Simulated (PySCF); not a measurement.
How methods differ on the ionisation energy of Ra⁴⁹⁺

Ra⁴⁹⁺ [Kr] 4d3 (4F) → Ra⁵⁰⁺ [Kr] 4d2 (3F), as a difference of total energies. Calculation: PySCF 2.14, in an uncontracted even-tempered set (18 s from 6.1 bohr⁻², ratio 2.5; 14 p from 8 bohr⁻², ratio 2.5; 8 d from 8 bohr⁻², ratio 2.5; 4 f from 34 bohr⁻², ratio 2.7; 3 g from 51 bohr⁻², ratio 2.7); the spin-free X2C one-electron Hamiltonian (Gaussian nucleus). Correlated levels: outer shells: [Ar] 3d10 frozen; virtual orbitals above 40 to 60 times the deepest correlated orbital energy dropped. The calculations carry no spin-orbit coupling.

```
                method  ionisation energy (eV)
                   UHF                  2710.1
                   LDA                  2711.5
                   PBE                  2711.7
                  PBE0                  2711.8
                r2SCAN                  2712.3
    MP2 (outer shells)                  2710.1
SCS-MP2 (outer shells)                  2709.9
```

Spin-orbit coupling is strong in these open shells (close to jj coupling). The scalar numbers leave it out and a first-order estimate fails, so it can dominate the gap to the real levels.

Breit and QED terms and the two-electron picture change are absent.

For comparison: 2731 ± 4 eV (theoretical estimate listed by NIST; NIST Atomic Spectra Database, ionization energies).
